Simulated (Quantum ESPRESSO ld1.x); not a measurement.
Results of a calculation; reference values are marked as such.
Task: These are the eigenvalues of the occupied orbitals of an atom or ion with whole-number occupations (eV). Code: ld1.x of Quantum ESPRESSO 7.5. Model: scalar-relativistic Kohn-Sham, LDA (Slater exchange, VWN5 correlation), spin-polarised, spherical densities, point nucleus.

orbital  eigenvalue
1s          -132421
2s         -30447.8
2p         -26198.3
3s         -11944.3
3p         -10731.4

Which element is it, and in what charge state? The configuration may be excited. Open shells, if any, are filled with parallel spins first.

Result: Z = 95, americium, charge +77: Am77+ in [Ar]. The list shows which subshells hold electrons but not how many an open one holds; the 1s level, -4866.4 hartree, gives Z - s = 98.7 by -(Z - s)^2/2, which with screening and relativity narrows Z to a few neighbours, and the depths of the outer levels then fix element, charge and occupations together.

Time and hardware: the calculation behind this took 0.77 s (wall time) on one thread (processor not recorded).
